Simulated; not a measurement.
Sn III, configuration [Kr] 4d8 5s2 6s2 (not the ground configuration).

All-electron calculation, Dirac Kohn-Sham, exchange-only LDA, spin-unpolarised, spherical densities, point nucleus; open shells fill j = l - 1/2 first. Program: a radial shooting solver on a logarithmic mesh with Libxc functionals.

Energy parts (eV):
| part | energy |
|---|---|
| total | -167762.909 |
| kinetic | 176721.818 |
| electron-nucleus | -405711.630 |
| Hartree | 65402.864 |
| exchange | -4175.961 |

Orbitals (lengths in bohr, moments of r in powers of bohr; <r^-3> diverges for s and p1/2):
orbital,occ.,eigenvalue (eV),<r^-3>,<1/r>
1s1/2,2,-29001.83,-,53.04
2s1/2,2,-4413.671,-,12.30
2p1/2,2,-4127.654,-,12.29
2p3/2,4,-3897.381,4296,11.44
3s1/2,2,-884.6135,-,4.345
3p1/2,2,-768.3137,-,4.257
3p3/2,4,-726.2432,799.9,4.050
3d3/2,4,-520.0078,125.8,3.899
3d5/2,6,-511.3093,117.4,3.845
4s1/2,2,-172.8691,-,1.728
4p1/2,2,-133.6987,-,1.618
4p3/2,4,-125.7828,150.7,1.551
4d3/2,4,-63.4560,17.40,1.295
4d5/2,4,-62.2784,16.10,1.279
5s1/2,2,-36.6734,-,0.6608
5p1/2,0,-26.9995,-,0.5775
5p3/2,0,-25.8865,21.28,0.5583
5d3/2,0,-13.3101,1.722,0.3931
5d5/2,0,-13.1939,1.607,0.3899
6s1/2,2,-12.4680,-,0.2982

The highest occupied level is 6s1/2 at -12.468 eV. The configuration is held as typed, so some empty levels lie below it. The density falls to 0.001 e/bohr^3 at r = 5.48 bohr.

Run time: the run behind this needed 0.13 s on one thread (processor not recorded).
